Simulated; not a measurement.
Program: an electronic-structure code. Geometries: PBE0-D4/def2-TZVP. ΔE: electronic, gas phase. CCSD(T)/CBS is the MP2 limit (def2-TZVPP, def2-QZVPP) plus CCSD(T) − MP2 in def2-TZVPP, frozen cores. This one scheme is used for every species. DFT in def2-TZVPP. B3LYP here is the variant with VWN-RPA as its local correlation; programs differ in this. For As outer-core shells are correlated without core-valence functions, which leaves a few kJ/mol of doubt a bond. Scalar relativity is left out up to krypton. Each species was taken in one conformer, which may not be the lowest.

`OC([SiH3])[AsH2]` + `NBO` → `NBO[SiH3]` + `OC[AsH2]`  (ligand exchange at the Si–C bond)

(1) Is it downhill or uphill in electronic energy at CCSD(T)/CBS, and by how much? (An estimate is asked.)

(2) What do these levels give: PBE-D4, r2SCAN-D4, B3LYP-D4, ωB97X-V, B2PLYP, PBE, B3LYP, CCSD/def2-TZVPP, CCSD(T)/def2-TZVPP, HF/def2-QZVPP, MP2/CBS(def2), CCSD/CBS(def2)? (Best estimate.)

Largest T1 diagnostic among the species: 0.012.

## Answers

(1) The calculation gave: Downhill: ΔE = -94.8 kJ/mol.

(2) The calculation gave: PBE-D4 -82.2, r2SCAN-D4 -95.3, B3LYP-D4 -98.0, ωB97X-V -96.1, B2PLYP -102.7, PBE -86.3, B3LYP -104.8, CCSD/def2-TZVPP -100.3, CCSD(T)/def2-TZVPP -96.3, HF/def2-QZVPP -125.0, MP2/CBS(def2) -94.5, CCSD/CBS(def2) -98.8 kJ/mol.

The D4 term adds +6.8 kJ/mol with B3LYP and +3.6 kJ/mol with PBE0; it sums over pairs of atoms, weighted by their polarisabilities, and B3LYP, whose exchange is more repulsive, gets the larger term. In def2-TZVPP, CCSD(T) changes the Hartree–Fock value by +27.2 kJ/mol (the triples alone add +4.0 kJ/mol) and MP2 changes it by +27.5 kJ/mol.

Wall-clock times of runs on species here (7 to 11 atoms): PBE-D4/def2-TZVPP single point (4 runs), 1.5 to 2.6 s each on 2 to 4 threads; B3LYP-D4/def2-TZVPP single point (4 runs), 2.6 to 3.7 s each on 2 to 4 threads; MP2/def2-QZVPP single point (3 runs), 18 to 21 s each on 2 to 4 threads; PBE0-D4/def2-TZVP vibrational analysis (3 runs), 62 to 98 s each on 2 threads. They ran on various AMD EPYC, Arm Neoverse and Intel Xeon processors (where recorded). Some hosts were shared with other jobs. The program was a development build.
